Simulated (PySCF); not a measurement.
Consider `FC1=C[CH]CC=C1` (C6H6F•, doublet). Numbering: `[F:1][C:2]1=[CH:3][CH:4][CH2:5][CH:6]=[CH:7]1`

These are calculated values, PBE0-D3(BJ)/ma-def2-SVP in PySCF (grid level 2) at geometries from PBE0-D3(BJ)/def2-SVP. The prefix ma- adds one diffuse s and one diffuse p function on all atoms but H. Zero-point and thermal terms (298.15 K, 1 bar) come from unscaled GFN2-xTB harmonic frequencies, with soft modes damped to free rotors in the entropy. These were taken at the GFN2-xTB minima.

**Question.** What are the vertical and the adiabatic ionisation energy for forming the singlet cation?

**Answer.** 6.83 eV vertical and 6.71 eV adiabatic, the latter with zero-point energy.

**Question.** What oxidation potential follows in THF (IEF-PCM), given that Fc+/Fc comes at 4.68 V absolute with this functional and basis?

**Answer.** In the gas phase ΔG of oxidation is 6.738 eV, and solvation is -10.7 kJ/mol for the parent and -206.7 kJ/mol for the product, so the absolute potential is 4.71 V, or 0.03 V against Fc+/Fc. Fc+/Fc in THF, 4.68 V, is PBE0-D3(BJ)/ma-def2-SVP on PBE0-D3(BJ)/def2-SVP structures with GFN2-xTB thermal terms. Benchmark calculations put it near 5.0 V in acetonitrile and DMSO, so it is about 0.3 V low, and the value against it can read up to that much too high. The solvent is electrostatics only, on gas-phase structures; the absolute scale refers to an electron at rest in vacuum.

**Question.** What are the vertical and the adiabatic electron affinity for forming the singlet anion?

**Answer.** 0.11 eV vertical and 0.46 eV adiabatic, the latter with zero-point energy.

**Question.** What reduction potential follows in THF (IEF-PCM), given that Fc+/Fc comes at 4.68 V absolute with this functional and basis?

**Answer.** In the gas phase −ΔG of reduction is 0.479 eV, and solvation is -10.7 kJ/mol for the parent and -194.4 kJ/mol for the product, so the absolute potential is 2.38 V, or -2.30 V against Fc+/Fc. Fc+/Fc in THF, 4.68 V, is PBE0-D3(BJ)/ma-def2-SVP on PBE0-D3(BJ)/def2-SVP structures with GFN2-xTB thermal terms. Benchmark calculations put it near 5.0 V in acetonitrile and DMSO, so it is about 0.3 V low, and the value against it can read up to that much too high. The solvent is electrostatics only, on gas-phase structures; the absolute scale refers to an electron at rest in vacuum.

Note: structures of the anions come from def2-SVP, which lacks diffuse functions; ma-def2-SVP is a small basis, whose errors can reach tens of kJ/mol.

Run time: the PySCF run behind this (13 atoms in its input) took 12 min (wall time) on one thread of Arm Neoverse N1, with a peak memory of 0.62 GiB. The host was shared, so the time is rough.
